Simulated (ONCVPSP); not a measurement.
# Pseudopotential generation for iodine: ONCV, Wu-Cohen, scalar-relativistic.

iodine (I), optimised norm-conserving Vanderbilt (ONCV), made with ONCVPSP 4.0.1 (Wu-Cohen, scalar-relativistic). Core [Kr], reference 4d10 5s2 5p2 (charge +3). Waves: 5s: rc 1.65 bohr, ncon 3, nbas 7, qcut 3.2 1/bohr, 2 projectors, debl 2.8 Ha; 5p: rc 1.45 bohr, ncon 4, nbas 7, qcut 6.9 1/bohr, 2 projectors, debl 2.1 Ha; 4d: rc 1.20 bohr, ncon 4, nbas 9, qcut 10.2 1/bohr, 2 projectors, debl 2.6 Ha. Local part: polynomial inside 0.90 bohr (lpopt 4, dvloc0 0 Ha). Core correction: Teter function, fcfact 2.75, rcfact 1.75.

(1) Does this generation succeed?

Answers

(1) No. ONCVPSP 4.0.1 stopped with "ERROR pspot: first pseudo wave function has node, program will stop": the optimised pseudo-wave of the first projector has a node, so the radial equation cannot be inverted for a potential. It happened in the p channel.

Cost: the ONCVPSP run behind this lasted 0.47 s of wall time on one thread (processor not recorded).
